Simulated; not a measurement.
One change: `[CH3][GeH]([CH3])[CH3]` becomes `C#[C][GeH]([CH3])[CH3]`.

PBE0-D4/def2-TZVP geometries, multiplicity 1.

Scalar relativity is left out up to krypton.

```
                                        property  `[CH3][GeH]([CH3])[CH3]`
              HOMO energy (PBE0/def2-TZVPP) / eV                     -8.28
size of the dipole moment (B3LYP/def2-TZVPP) / D                      0.51
         HOMO–LUMO gap (ωB97M-V/def2-TZVPP) / eV                     12.95
           LUMO energy (ωB97M-V/def2-TZVPP) / eV                      2.46
           HOMO–LUMO gap (B3LYP/def2-TZVPP) / eV                      8.81
               HOMO energy (PBE/def2-TZVPP) / eV                     -7.03
```

(1) What does the change do to each property? (Best estimate.)

Answers

(1) The program gave:
| property | `C#[C][GeH]([CH3])[CH3]` | shift |
| --- | --- | --- |
| HOMO energy (PBE0/def2-TZVPP) / eV | -7.84 | 0.44 |
| size of the dipole moment (B3LYP/def2-TZVPP) / D | 0.85 | 0.34 |
| HOMO–LUMO gap (ωB97M-V/def2-TZVPP) / eV | 12.30 | -0.65 |
| LUMO energy (ωB97M-V/def2-TZVPP) / eV | 2.23 | -0.23 |
| HOMO–LUMO gap (B3LYP/def2-TZVPP) / eV | 7.80 | -1.01 |
| HOMO energy (PBE/def2-TZVPP) / eV | -6.63 | 0.40 |

With PBE0 the HOMO rises by 0.44 eV and the LUMO falls by 0.64 eV, so the gap narrows by about 1.08 eV. PBE moves the HOMO by 0.40 eV and ωB97M-V by 0.42 eV. Dipoles are sizes alone; their direction can turn.

B3LYP here is the variant with VWN-RPA as its local correlation; programs differ in this.

Positive LUMOs are unbound, so they and the gaps depend on the basis.

Wall times of runs on species here (13 to 14 atoms): PBE0-D4/def2-TZVPP single point (2 runs), 2.6 to 9 s each on 2 to 4 threads, plus one NVIDIA H100 GPU for one of the runs; PBE0-D4/def2-TZVP vibrational analysis, 2.5 min on 4 threads. They ran on AMD EPYC 7R13 or Intel Xeon Platinum 8488C. The hosts and some GPUs were shared with other jobs. The program was a development build.
